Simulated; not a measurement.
Input (SVWN5/def2-TZVPD):

Input:
```yaml
crystal:
  periodic: [false, false, false]
  atoms:
    - {symbol: Pb, position_ang: [0.00750872, -0.00447387, 0.14975575]}
    - {symbol: F, position_ang: [0.92279409, 1.61388422, -0.68259941]}
    - {symbol: F, position_ang: [-0.99120685, -1.57312230, -0.68184189]}
basis:
  gaussian:
    orbitals: def2-TZVPD
hamiltonian:
  xc: {name: SVWN5}
total_charge: 1
magnetization: {spin_polarized: true, initial_magnetization: 1}
output: {forces: true}
```

End of the output:

```
mean field: 0.44 GiB planned
mean field evaluation 1: about -10607.9447 eV, gradient 9.1e1 eV
mean field evaluation 2: about -10239.2038 eV, gradient 2.6e2 eV
mean field evaluation 4: about -10633.1267 eV, gradient 1.8e1 eV
mean field evaluation 8: about -10634.3739 eV, gradient 2.3e-1 eV
mean field evaluation 16: about -10634.3601 eV, gradient 3.5e-5 eV
mean field evaluation 32: about -10632.8194 eV, gradient 2.5e-5 eV
mean field -10634.36006749 eV, -390.8055242520 hartree, gradient 3.3e-5 eV, S^2 0.752458; 6 other end points of the search recorded, 0 dependent functions left out
the calculation of the forces begins
reference -10634.36011746 eV, -390.8055260884 hartree; 20, 19 occupied and 116, 117 virtual orbitals, 790 factors
Total energy: -10634.36011746 eV, -390.8055260884 hartree
Atom 0 at     0.007509    -0.004474     0.149756 Å, force    -0.021961     0.013085    -0.437986 eV/Å
Atom 1 at     0.922794     1.613884    -0.682599 Å, force    -0.232539    -0.412027     0.219090 eV/Å
Atom 2 at    -0.991207    -1.573122    -0.681842 Å, force     0.254500     0.398942     0.218897 eV/Å
Dipole moment:     0.021052    -0.012543     0.419866 e Å
```
